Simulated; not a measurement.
Energy profile

The step: C₂H₈Si (C[SiH2]C) + HBr → C₂H₇BrSi (C[SiH](C)Br) + H₂; bonds formed: Si1–Br7, H2–H6; bonds broken: Si1–H2, H6–Br7 (atoms numbered as in the saddle structure below).

| atom | x (Å) | y (Å) | z (Å) |
| --- | --- | --- | --- |
| Si1 | 0.1761 | 0.1053 | -0.4623 |
| H2 | 1.5965 | -0.4080 | 0.4517 |
| C3 | -0.9407 | 1.1739 | 0.5550 |
| C4 | -0.2893 | -1.6929 | -0.1986 |
| H5 | 0.3124 | 0.2699 | -1.9203 |
| H6 | 1.8590 | 0.3833 | 0.2347 |
| Br7 | 1.9791 | 2.1872 | -0.4906 |
| H8 | -1.0717 | 2.1466 | 0.0826 |
| H9 | -1.9066 | 0.6797 | 0.6927 |
| H10 | -0.4948 | 1.3451 | 1.5373 |
| H11 | -0.3822 | -1.9548 | 0.8584 |
| H12 | -1.2627 | -1.8605 | -0.6746 |
| H13 | 0.4249 | -2.3749 | -0.6658 |

Electronic energies by CCSD(T) at an estimated basis limit (MP2 extrapolated from triple and quadruple zeta, plus CCSD(T) − MP2 in triple zeta), on PBE0-D4/def2-TZVP structures; C₂H₉BrSi, singlet; no counterpoise correction. Computed with an electronic-structure code (basis: def2-TZVPP and def2-QZVPP); correlated methods freeze the cores. Filled d shells of the heavier atoms are correlated. The def2 sets are not built for correlating such inner shells, so the correlated values are less sure here. Extrapolation: Hartree–Fock as exp(−7.88 √X), correlation as X^−2.97.

Question: Give the profile in eV, counted from the separated reactants. (To be estimated.)

Answer: The calculation gives:
| point | eV |
| --- | --- |
| separated: C₂H₈Si (linked as [CH3][SiH2][CH3]; Si1, H2, C3, C4, H5, H8, H9, H10, H11, H12, H13; singlet) + HBr (H6, Br7; singlet) | 0.000 |
| start structure | -0.102 |
| saddle | 1.353 |
| end structure | -0.975 |
| separated: C₂H₇BrSi (linked as [CH3][SiH]([CH3])[Br]; Si1, C3, C4, H5, Br7, H8, H9, H10, H11, H12, H13; singlet) + H₂ (H2, H6; singlet) | -0.942 |

T1 diagnostic: at most 0.010.

For scale, one of the runs: CCSD(T)/def2-TZVPP, 278 basis functions, launched by `dft run in.yaml --threads 8 --pin off --events-out ev --progress --plain --max-ram 19148MiB`. Hardware: 8 CPU threads of an Arm Neoverse V2, shared host. Wall time 2.7 min; peak host memory 7.8 GiB.
